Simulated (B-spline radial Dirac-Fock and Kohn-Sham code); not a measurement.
Level of theory: Dirac-Fock (average of configuration) total-energy differences with a finite nucleus, the Breit interaction including its frequency dependence, and self-energy and vacuum-polarisation corrections; a radial B-spline solver. Free atoms and ions in their tabulated ground configurations, energies from the vacuum level.

**Question.** Order these levels by binding energy, lowest first.
A. Hs⁶⁺ 5s
B. Mn⁶⁺ 2p3/2
C. Cs⁶⁺ 3s
D. Am⁶⁺ 4p3/2
E. Ra⁵⁺ 4p1/2
F. U⁴⁺ 4p3/2

**Answer.** A (744.8 eV), B (779.1 eV), F (1099.1 eV), E (1125.6 eV), D (1265.0 eV), C (1304.2 eV).

**Question.** Order these levels by binding energy, lowest first.
A. Np 3p1/2
B. Ac²⁺ 3d3/2
C. Bk²⁺ 3d5/2
D. Th⁴⁺ 3d3/2
E. Cs⁷⁺ 2s
F. Pr⁺ 2p1/2

**Answer.** B (3394.3 eV), D (3537.2 eV), C (4148.3 eV), A (5378.2 eV), E (5823.2 eV), F (6449.9 eV).

Values without a named source are computed, but for edge energies of neutral atoms, which are taken from tables.
